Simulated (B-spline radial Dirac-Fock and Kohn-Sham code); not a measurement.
## Ac⁵⁺: non-radiative channels of the M1 vacancy

System: the Ac⁵⁺ ion in the configuration [Xe] 4f14 5d10 6s2 6p4.

Model: one-electron (LDA, Dirac) transition rates at Dirac-Fock energies. Program: a radial finite-basis atomic code. Kinetic energies are configuration averages from the vacuum level; the two-hole energies are estimated from single-hole states.

```csv
transition,kinetic energy (eV),width (meV),share (%)
M1-M2O2,41.85,299,1.6
M1-M3N3,51.11,957,5.1
M1-M2O3,–,371,2.0
M1-M2O4,180.0,199,1.1
M1-M2O5,186.7,263,1.4
M1-M4N1,250.2,521,2.8
M1-M3N4,298.3,247,1.3
M1-M3N5,335.1,538,2.9
M1-M5N1,400.9,717,3.8
M1-M3N6,662.8,4080,21.7
M1-M3N7,672.7,4980,26.5
M1-M3O1,720.3,233,1.2
M1-M5N3,751.0,232,1.2
M1-M3O2,781.6,234,1.2
M1-M3O3,–,206,1.1
M1-M4N4,849.8,184,1.0
M1-M4N5,884.6,227,1.2
M1-M5N4,998.7,259,1.4
M1-M5N5,1036.4,354,1.9
M1-M4N6,1215.4,199,1.1
M1-M4N7,1222.6,185,1.0
M1-M5N6,1363.9,233,1.2
M1-M5N7,1374.5,354,1.9
M1-N1N5,2988.7,195,1.0
```

A dash stands for an energy that rests on an unreliable hole state.

Coster-Kronig rates are the weakest part of this model and often come out 1.5 to 2.5 times too large. The listed channels hold 86 % of the non-radiative rate. Summed by principal shells, of 18.8 eV in all: MMN 77.4 %, MMO 12.8 %, MNN 6.4 %, MMP 1.6 %, MNO 1.5 %.

Values without a named source are computed, but for edge energies of neutral atoms, which are taken from tables.
